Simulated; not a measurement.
Consider the ligand exchange at the Si–C bond: `P[SiH2]C1CC1` + `CCO` → `CCO[SiH2]P` + `C1CC1`.

Calculated with an electronic-structure code (gas phase, PBE0-D4/def2-TZVP geometries, no zero-point term in ΔE). CCSD(T)/CBS adds triple-zeta CCSD(T) − MP2 to the extrapolated MP2 energy (def2 sets, frozen cores). DFT in def2-TZVPP. B3LYP here is the variant with VWN-RPA as its local correlation; programs differ in this. Each species was taken in one conformer, which may not be the lowest.

`P[SiH2]C1CC1`:

Z-matrix (Å, degrees):
```
Si
C 1 1.853
P 1 2.256 2 115.1
H 1 1.491 2 107.7 3 119.6
H 1 1.489 2 111.4 3 -121.5
C 2 1.509 1 119.9 3 -152.0
C 2 1.508 1 119.5 3 -82.8
H 2 1.086 1 116.0 3 62.2
H 3 1.422 1 93.4 2 -50.3
H 3 1.422 1 93.5 2 43.3
H 6 1.084 2 118.2 1 0.6
H 6 1.083 2 117.5 1 -142.9
H 7 1.085 2 118.2 1 -1.2
H 7 1.083 2 117.6 1 142.3
```

`CCO`:

Z-matrix (Å, degrees):
```
C
C 1 1.513
H 1 1.092 2 110.6
H 1 1.093 2 110.8 3 120.4
H 1 1.095 2 111.1 3 -120.1
O 2 1.413 1 112.9 3 56.8
H 2 1.099 1 110.2 3 -178.8
H 2 1.093 1 110.3 3 -60.9
H 6 0.961 2 108.2 1 58.8
```

`CCO[SiH2]P`:

```xyz
14

C     0.089   -1.111    2.028
C     0.806   -0.501    0.851
O    -0.148    0.031   -0.052
Si    0.280    0.791   -1.445
P    -1.530    1.462   -2.580
H    -0.578   -1.910    1.698
H    -0.508   -0.357    2.545
H     0.808   -1.530    2.736
H     1.484    0.295    1.188
H     1.417   -1.259    0.342
H     1.074   -0.126   -2.313
H     1.124    1.984   -1.145
H    -2.139    2.022   -1.425
H    -2.181    0.208   -2.428
```

`C1CC1`:

Cartesian coordinates in Å:
```
C 0.848 -0.104 0.133
C -0.320 -0.040 -0.802
C -0.528 0.144 0.669
H 1.299 -1.071 0.317
H 1.549 0.721 0.129
H -0.662 -0.963 -1.253
H -0.412 0.830 -1.441
H -0.762 1.138 1.030
H -1.012 -0.654 1.218
```

```
             level  ΔE (kJ/mol)  difference from CCSD(T)/CBS
         r2SCAN-D4        -86.3                         -1.7
          B3LYP-D4        -89.4                         -4.8
           ωB97X-V        -87.4                         -2.8
           ωB97M-V        -86.4                         -1.8
            B2PLYP        -91.9                         -7.3
               PBE        -78.3                          6.3
            r2SCAN        -87.0                         -2.4
              PBE0        -81.1                          3.5
     HF/def2-TZVPP       -105.7                        -21.1
SCS-MP2/def2-TZVPP        -89.0                         -4.4
   CCSD/def2-TZVPP        -88.3                         -3.7
CCSD(T)/def2-TZVPP        -85.3                         -0.7
SCS-MP2/def2-QZVPP        -88.9                         -4.3
      HF/CBS(def2)       -107.0                        -22.4
     MP2/CBS(def2)        -83.9                          0.7
    CCSD/CBS(def2)        -87.6                         -3.0
       CCSD(T)/CBS        -84.6                            0
```

Largest T1 diagnostic among the species: 0.012.

In def2-TZVPP, CCSD(T) changes the Hartree–Fock value by +20.4 kJ/mol (the triples alone add +3.0 kJ/mol) and MP2 changes it by +21.1 kJ/mol. The D4 term adds +4.1 kJ/mol with B3LYP and +2.3 kJ/mol with PBE0; it sums over pairs of atoms, weighted by their polarisabilities, and B3LYP, whose exchange is more repulsive, gets the larger term.

CCSD(T)/CBS has its own doubt, a few kJ/mol and more with outer-core shells, so smaller differences from it don't rank the levels.

Wall times of runs on species here (9 to 14 atoms): PBE0-D4/def2-TZVPP single point (4 runs), 2.2 to 4.5 s each; r2SCAN-D4/def2-TZVPP single point (4 runs), 3.2 to 6.5 s each; B97M-V/def2-TZVPP single point (3 runs), 5.5 to 12 s each; wB97M-V/def2-TZVPP single point (4 runs), 7 to 17 s each; MP2/def2-QZVPP single point (4 runs), 15 to 40 s each; CCSD(T)/def2-TZVPP single point (4 runs), 30 s to 14 min each. They ran on 2 to 4 threads of Arm Neoverse V1 or Intel Xeon Platinum 8488C (where recorded). Some hosts were shared, so the times are rough. The program was a development build.
